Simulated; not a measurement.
Question: The mean radii <r> (bohr) of the occupied orbitals of an atom or ion are listed with their occupations. Method: scalar-relativistic Kohn-Sham, PBEsol, spin-polarised, spherical densities, finite nucleus; Fermi nuclear charge, rms radius of each element as measured or else 0.836 A^(1/3) + 0.57 fm; computed with a radial shooting solver on a logarithmic mesh with Libxc functionals.

orbital  occ.      <r>
1s up       1  0.01240
1s down     1  0.01240
2s up       1  0.05194
2s down     1  0.05194
2p up       3  0.04927
2p down     3  0.04928
3s up       1   0.1325
3s down     1   0.1325
3p up       3   0.1373
3p down     3   0.1373
3d up       5   0.1247
3d down     5   0.1247
4s up       1   0.2635
4s down     1   0.2635
4p up       3   0.2776
4p down     2   0.2776

Name the element and its charge. Open shells, if any, are filled with parallel spins first.

Answer: Z = 98, californium, charge +63: Cf63+ in [Ar] 3d10 4s2 4p5. The 1s radius gives Z: for a bare nucleus <r> = (2 gamma + 1)/(2Z) with gamma = sqrt(1 - (Z/c)^2), 0.01223 bohr for Z = 98, and screening makes it slightly larger (0.01240 here). The occupations add up to 35, and the charge is Z minus that.

The run behind this took 0.17 s of wall time on one thread (processor not recorded).
